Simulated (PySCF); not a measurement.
**Magnetic susceptibility: SMILES C(=N/[H])/COC[SiH3], C$_{3}$H$_{9}$NOSi**

Geometry:
| atom | x (Å) | y (Å) | z (Å) |
| --- | --- | --- | --- |
| N1 | -2.655 | 0.795 | -0.928 |
| C2 | -2.514 | 0.033 | 0.052 |
| C3 | -1.222 | -0.469 | 0.641 |
| O4 | -0.134 | 0.049 | -0.080 |
| C5 | 1.126 | -0.369 | 0.402 |
| Si6 | 2.400 | 0.472 | -0.740 |
| H7 | -1.772 | 1.087 | -1.348 |
| H8 | -3.408 | -0.324 | 0.555 |
| H9 | -1.169 | -0.166 | 1.702 |
| H10 | -1.219 | -1.573 | 0.614 |
| H11 | 1.197 | -1.465 | 0.372 |
| H12 | 1.246 | -0.071 | 1.454 |
| H13 | 3.735 | 0.073 | -0.287 |
| H14 | 2.226 | 1.919 | -0.633 |
| H15 | 2.158 | 0.015 | -2.107 |

Method: GIAO PBE0/pcSseg-1 magnetisability, non-relativistic, IEF-PCM benzene (PySCF). Geometry: GFN2-xTB.

Question: How diamagnetic is it, and how anisotropic?

Answer: Isotropic -996 × 10⁻³⁰ J/T², or -60.0 × 10⁻⁶ cm³/mol; principal values -1094, -1023, -871 × 10⁻³⁰ J/T², anisotropy 197 × 10⁻³⁰ J/T² (root of half the summed squared differences of the principal values). The susceptibility is in cgs units.

Question: Split it along the inertial axes a, b, c into diamagnetic and paramagnetic parts about the centre of mass, with the quadrupole moment.

Answer: 
| axis | χ (10⁻⁶ cm³/mol) | diamagnetic (10⁻⁶ cm³/mol) | paramagnetic (10⁻⁶ cm³/mol) | summed x² of all electrons (Å²) | quadrupole Θ (D Å) |
| --- | --- | --- | --- | --- | --- |
| a | -60.5 | -269.7 | 209.2 | 241.3 | -6.53 |
| b | -53.6 | -1089.9 | 1036.3 | 47.9 | +4.10 |
| c | -65.9 | -1226.8 | 1160.9 | 15.6 | +2.43 |

Anisotropies 2χaa − χbb − χcc = -1.5 and 2χbb − χaa − χcc = +19.2 × 10⁻⁶ cm³/mol. Θ is traceless in Buckingham's convention.

The PySCF run behind this (15 atoms in its input) needed 15 s of wall time on one thread of Arm Neoverse V2, with a peak memory of 0.82 GiB. The host was shared, so the time is rough.
